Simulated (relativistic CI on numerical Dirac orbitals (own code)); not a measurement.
## What each ingredient does to the levels of Ds101+

Base calculation: Dirac-Coulomb-Breit CI, separate exchange-only KLI orbitals for each configuration, model QED (radiative potential, 1s self-energy scaled to tabulated hydrogen-like ionisation energies), unscaled Slater integrals.

CI space (outside the closed core 1s2): 2s²2p⁵, 2s2p⁶, 2s²2p⁴3s, 2s²2p⁴3p, 2s²2p⁴3d, 2p⁶3s, 2s2p⁵3s, 2p⁶3p, 2p⁶3d, 2s²2p⁴4s, 2s2p⁵3p, 2s²2p⁴4p, 2s²2p³3s², 2s²2p⁴4d, 2s²2p⁴4f, 2s2p⁵3d, 2s²2p³3s3p, 2s²2p⁴5s, 2s²2p³3s3d, 2s²2p⁴5p, 2s²2p³3p², 2s²2p⁴5d, 2s²2p⁴5f, 2s²2p⁴5g, 2s²2p³3p3d, 2s²2p³3d², 2s2p⁴3s², 2s2p⁵4s, 2s2p⁵4p, 2s2p⁴3s3p, 2s2p⁵4d, 2s2p⁵4f, 2s2p⁴3s3d, 2s2p⁴3p², 2s2p⁴3p3d, 2s2p⁵5s. Levels of other configurations are missing.

Variants: (1) configuration mixing switched off. Shifts of the energy above 2s²2p⁵ ²P°3/2, in eV, for the lowest level and the first level of each name with at least 55 % of one term (blank where a level changes its place among those of its configuration and J or its character, or is not in the variant):

| Level | Base | Δ(1) |
| --- | --- | --- |
| 2s²2p⁵ ²P°3/2 | 0.0 | 0.0 |
| 2s²2p⁵ ²P°1/2 | 9964.3 | -2.8 |
| 2s2p⁶ ²S1/2 | 10851.8 | -1.0 |
| 2s²2p⁴3s ⁴P5/2 | 17936.7 | -1.1 |
| 2s²2p⁴3s ²P3/2 | 17957.7 | -1.2 |
| 2s²2p⁴3s ²S1/2 | 18060.4 | +0.3 |
| 2s²2p⁴3p ²P°1/2 | 18307.3 | +0.1 |
| 2s²2p⁴3p ⁴D°7/2 | 21050.7 | -1.8 |
| 2s²2p⁴3d ²D3/2 | 21410.1 | 0.0 |
| 2s²2p⁴3d ⁴F9/2 | 21832.3 | -2.1 |
| 2s²2p⁴3d ²P1/2 | 21858.9 | -2.5 |
| 2s²2p⁴4s ⁴P5/2 | 27249.3 | -5.1 |
| 2s²2p⁴4s ²P3/2 | 27256.0 | -5.0 |
| 2s²2p⁴4s ²S1/2 | 27368.7 | -5.0 |

At this charge energies of transitions that change n are usually good to better than 1 %, and those within a shell (Δn = 0) to a few per cent.

Ionisation energy from the two ground configurations alone: base 37920.6 eV. The NIST ASD value (theoretical) is 37900 eV.

LS names give the leading component of a level, which can be under half, so a name can repeat, a term be missing and a line seem to break the LS rules.

Run times: of two timed runs behind this, the shorter took 2.3 s of wall time and the longer 2.4 s, on one thread (processor not recorded).
